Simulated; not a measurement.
**Energy profile**

The step: BNH₂F₂ ([NH2][B]([F])[F]) + CH₄ → CH₃BF₂ ([CH3][B]([F])[F]) + NH₃ (still joined by a long B–N bond); bonds formed: B1–C6, N2–H5; bonds broken: H5–C6; bonds weakened to dative contacts: B1–N2 (atoms numbered as in the saddle structure below).

```csv
atom,x (Å),y (Å),z (Å)
B1,-0.2930,0.3862,-0.6089
N2,1.2583,0.2665,-0.6169
F3,-0.8845,-0.3279,-1.6000
F4,-0.7259,1.6580,-0.4167
H5,0.5664,-0.2738,0.3817
C6,-0.6675,-0.5177,0.9593
H7,1.7781,1.1193,-0.4723
H8,1.6627,-0.3197,-1.3320
H9,-1.7265,-0.3279,0.7760
H10,-0.5436,-1.6021,1.0080
H11,-0.4247,-0.0609,1.9215
```

Electronic energies by CCSD(T) at an estimated basis limit (MP2 extrapolated from triple and quadruple zeta, plus CCSD(T) − MP2 in triple zeta), on PBE0-D4/def2-TZVP structures; CH₆BF₂N, singlet; no counterpoise correction. Program: an electronic-structure code. Basis: def2-TZVPP and def2-QZVPP. Cores are frozen in the correlated methods. Extrapolation: Hartree–Fock as exp(−7.88 √X), correlation as X^−2.97.

Problem. Give the profile in kJ/mol, counted from the separated reactants. (An estimate is asked for; the value comes from the calculation.)

Solution. By the calculation:
```tsv
point	kJ/mol
separated: BNH₂F₂ (linked as [NH2][B]([F])[F]; B1, N2, F3, F4, H7, H8; singlet) + CH₄ (H5, C6, H9, H10, H11; singlet)	0.0
start structure	-4.1
saddle	237.4
end structure	38.5
separated: CH₃BF₂ (linked as [CH3][B]([F])[F]; B1, F3, F4, C6, H9, H10, H11; singlet) + NH₃ (N2, H5, H7, H8; singlet)	102.2
```

T1 diagnostic: at most 0.013. The start structure is not quite a true minimum (one mode of 46i cm⁻¹).

For scale, one of the runs: CCSD(T)/def2-TZVPP, 239 basis functions, launched by `dft run in.yaml --threads 4 --pin off --events-out ev --progress --plain --max-ram 9574MiB`. Time: 2.3 min of wall clock on 4 CPU threads of an Arm Neoverse V2; the host was shared. Peak host memory: 5 GiB.
